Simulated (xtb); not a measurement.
xtb input (GFN1-xTB):

```bash
xtb mol.xyz --gfn 1 --opt tight --chrg 0 --uhf 1
```
mol.xyz:
```
2

Mg    -0.00000000    -0.00000000    -0.75868323
F      0.00000000     0.00000000     1.01157765
```

Output:

```
-----------------------------------------------------------
     |                   =====================                   |
     |                           x T B                           |
     |                   =====================                   |
     |                         S. Grimme                         |
     |          Mulliken Center for Theoretical Chemistry        |
     |                    University of Bonn                     |
      -----------------------------------------------------------

   xtb is free software: you can redistribute it and/or modify it under
   the terms of the GNU Lesser General Public License as published by
   the Free Software Foundation, either version 3 of the License, or
   (at your option) any later version.

   xtb is distributed in the hope that it will be useful,
   but WITHOUT ANY WARRANTY; without even the implied warranty of
   MERCHANTABILITY or FITNESS FOR A PARTICULAR PURPOSE.  See the
   GNU Lesser General Public License for more details.

   Cite this work as:
   * C. Bannwarth, E. Caldeweyher, S. Ehlert, A. Hansen, P. Pracht,
     J. Seibert, S. Spicher, S. Grimme, WIREs Comput. Mol. Sci., 2020, 11,
     e01493. DOI: 10.1002/wcms.1493

   for GFN2-xTB:
   * C. Bannwarth, S. Ehlert and S. Grimme., J. Chem. Theory Comput., 2019,
     15, 1652-1671. DOI: 10.1021/acs.jctc.8b01176
   for GFN1-xTB:
   * S. Grimme, C. Bannwarth, P. Shushkov, J. Chem. Theory Comput., 2017,
     13, 1989-2009. DOI: 10.1021/acs.jctc.7b00118
   for GFN0-xTB:
   * P. Pracht, E. Caldeweyher, S. Ehlert, S. Grimme, ChemRxiv, 2019, preprint.
     DOI: 10.26434/chemrxiv.8326202.v1
   for GFN-FF:
   * S. Spicher and S. Grimme, Angew. Chem. Int. Ed., 2020, 59, 15665-15673.
     DOI: 10.1002/anie.202004239

   for ALPB and GBSA implicit solvation:
   * S. Ehlert, M. Stahn, S. Spicher, S. Grimme, J. Chem. Theory Comput.,
     2021, 17, 4250-4261. DOI: 10.1021/acs.jctc.1c00471

   for ddCOSMO and CPCM-X implicit solvation:
   * M. Stahn, S. Ehlert, S. Grimme, J. Phys. Chem. A,
     2023, XX, XXXX-XXXX. DOI: 10.1021/acs.jpca.3c04382

   for DFT-D4:
   * E. Caldeweyher, C. Bannwarth and S. Grimme, J. Chem. Phys., 2017,
     147, 034112. DOI: 10.1063/1.4993215
   * E. Caldeweyher, S. Ehlert, A. Hansen, H. Neugebauer, S. Spicher,
     C. Bannwarth and S. Grimme, J. Chem. Phys., 2019, 150, 154122.
     DOI: 10.1063/1.5090222
   * E. Caldeweyher, J.-M. Mewes, S. Ehlert and S. Grimme, Phys. Chem. Chem. Phys.
     2020, 22, 8499-8512. DOI: 10.1039/D0CP00502A

   for sTDA-xTB:
   * S. Grimme and C. Bannwarth, J. Chem. Phys., 2016, 145, 054103.
     DOI: 10.1063/1.4959605

   in the mass-spec context:
   * V. Asgeirsson, C. Bauer and S. Grimme, Chem. Sci., 2017, 8, 4879.
[...]
         #    Occupation            Energy/Eh            Energy/eV
      -------------------------------------------------------------
         1        2.0000           -0.7444629             -20.2579
         2        2.0000           -0.4711347             -12.8202
         3        2.0000           -0.4613936             -12.5552
         4        2.0000           -0.4613936             -12.5552
         5        1.0000           -0.3959972             -10.7756 (HOMO)
         6                         -0.1565918              -4.2611 (LUMO)
         7                         -0.1565918              -4.2611
         8                         -0.0175958              -0.4788
      -------------------------------------------------------------
                  HL-Gap            0.2394054 Eh            6.5146 eV
             Fermi-level           -0.3524327 Eh           -9.5902 eV

 SCC (total)                   0 d,  0 h,  0 min,  0.001 sec
 SCC setup                      ...        0 min,  0.000 sec (  6.949%)
 Dispersion                     ...        0 min,  0.000 sec (  1.325%)
 classical contributions        ...        0 min,  0.000 sec (  0.598%)
 integral evaluation            ...        0 min,  0.000 sec ( 35.455%)
 iterations                     ...        0 min,  0.000 sec ( 19.026%)
 molecular gradient             ...        0 min,  0.000 sec ( 28.741%)
 printout                       ...        0 min,  0.000 sec (  6.575%)

         :::::::::::::::::::::::::::::::::::::::::::::::::::::
         ::                     SUMMARY                     ::
         :::::::::::::::::::::::::::::::::::::::::::::::::::::
         :: total energy              -5.853625523961 Eh    ::
         :: gradient norm              0.000064242164 Eh/a0 ::
         :: HOMO-LUMO gap              6.514551466784 eV    ::
         ::.................................................::
         :: SCC energy                -5.856863847604 Eh    ::
         :: -> electrostatic           0.054319244613 Eh    ::
         :: repulsion energy           0.003399901822 Eh    ::
         :: dispersion energy         -0.000161578178 Eh    ::
         :: halogen bond corr.         0.000000000000 Eh    ::
         :: add. restraining           0.000000000000 Eh    ::
         :: total charge              -0.000000000000 e     ::
         :::::::::::::::::::::::::::::::::::::::::::::::::::::

           -------------------------------------------------
          |                Property Printout                |
           -------------------------------------------------

    * Orbital Energies and Occupations

         #    Occupation            Energy/Eh            Energy/eV
      -------------------------------------------------------------
         1        2.0000           -0.7444629             -20.2579
         2        2.0000           -0.4711347             -12.8202
         3        2.0000           -0.4613936             -12.5552
         4        2.0000           -0.4613936             -12.5552
         5        1.0000           -0.3959972             -10.7756 (HOMO)
         6                         -0.1565918              -4.2611 (LUMO)
         7                         -0.1565918              -4.2611
         8                         -0.0175958              -0.4788
      -------------------------------------------------------------
                  HL-Gap            0.2394054 Eh            6.5146 eV
             Fermi-level           -0.3524327 Eh           -9.5902 eV

  Mulliken/CM5 charges         n(s)   n(p)   n(d)
     1Mg    0.45392  0.56043   1.231  0.315  0.000
     2F    -0.45392 -0.56043   1.842  5.612  0.000

Wiberg/Mayer (AO) data.
largest (>0.10) Wiberg bond orders for each atom

 ---------------------------------------------------------------------------
     #   Z sym  total        # sym  WBO       # sym  WBO       # sym  WBO
 ---------------------------------------------------------------------------
     1  12 Mg   0.928 --     2 F    0.928
     2   9 F    0.928 --     1 Mg   0.928
 ---------------------------------------------------------------------------

Topologies differ in total number of bonds
Writing topology from bond orders to xtbtopo.mol

 dipole moment from electron density (au)
     X       Y       Z
   0.0000   0.0000  -1.5077  total (Debye):    3.832

           -------------------------------------------------
          |                Geometry Summary                 |
           -------------------------------------------------

      molecular mass/u    :       43.3034548
   center of mass at/Å    :       -0.0000000      -0.0000000       0.0169457
  moments of inertia/u·Å² :        0.3132514E-59   0.3405616E+02   0.3405616E+02
rotational constants/cm⁻¹ :        0.5381502E+61   0.4949952E+00   0.4949952E+00

 * 1 selected distances

     #   Z          #   Z                                           value/Å
     0   0          0   0                                         0.0000000 (max)

 * 0 distinct bonds (by element types)

   Z      Z             #   av. dist./Å        max./Å        min./Å

optimized geometry written to: xtbopt.xyz

           -------------------------------------------------
          | TOTAL ENERGY               -5.853625523961 Eh   |
          | GRADIENT NORM               0.000064242164 Eh/α |
          | HOMO-LUMO GAP               6.514551466784 eV   |
           -------------------------------------------------

------------------------------------------------------------------------
------------------------------------------------------------------------
 total:
 SCF:
 ANC optimizer:
Note: The following floating-point exceptions are signalling: IEEE_DENORMAL
normal termination of xtb
```
